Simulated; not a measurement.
Cu(CNMe)F (C2H3CuFN). The state is a triplet with charge 0. Geometry PBE-D4/def2-SVP, that of the neutral singlet; atoms count from 1.

| atom | x (Å) | y (Å) | z (Å) |
| --- | --- | --- | --- |
| Cu1 | 1.9297 | 0.8126 | 1.7061 |
| C2 | 0.6622 | 0.2774 | 0.5856 |
| N3 | -0.1807 | -0.0784 | -0.1664 |
| C4 | -1.1903 | -0.5013 | -1.0516 |
| H5 | -1.4004 | -1.5817 | -0.9110 |
| H6 | -0.8765 | -0.3372 | -2.1031 |
| H7 | -2.1262 | 0.0666 | -0.8703 |
| F8 | 3.1821 | 1.3420 | 2.8107 |

At PBE0-D4/def2-TZVP a singlet of charge 0 lies 3.98 eV below the triplet at the same geometry.

(1) Estimate the Mulliken populations from the PBE0/def2-TZVP orbitals of the program.

(2) Where does the spin sit?

(3) And the Mayer bond orders between bonded heavy atoms (over 0.3)?

## Answers

(1) 
```json
{"atom": "Cu1", "charge (e)": "0.87", "spin (α − β)": "1.10", "d electrons": "9.30"}
{"atom": "C2", "charge (e)": "-0.58", "spin (α − β)": "0.56", "d electrons": "–"}
{"atom": "N3", "charge (e)": "0.00", "spin (α − β)": "0.23", "d electrons": "–"}
{"atom": "C4", "charge (e)": "-0.26", "spin (α − β)": "-0.04", "d electrons": "–"}
{"atom": "H5", "charge (e)": "0.15", "spin (α − β)": "0.03", "d electrons": "–"}
{"atom": "H6", "charge (e)": "0.16", "spin (α − β)": "0.00", "d electrons": "–"}
{"atom": "H7", "charge (e)": "0.14", "spin (α − β)": "0.04", "d electrons": "–"}
{"atom": "F8", "charge (e)": "-0.47", "spin (α − β)": "0.07", "d electrons": "–"}
```
Mulliken values and Mayer orders depend strongly on the basis.

(2) Summed by element: Cu 1.10, C 0.53, N 0.23, H 0.07, F 0.07, of 2 unpaired in all. Largest on single atoms: Cu1 1.10, C2 0.56, N3 0.23.

(3) Cu1–C2 0.97 (1.77 Å); Cu1–F8 0.85 (1.75 Å); C2–N3 2.04 (1.18 Å); N3–C4 0.98 (1.41 Å).
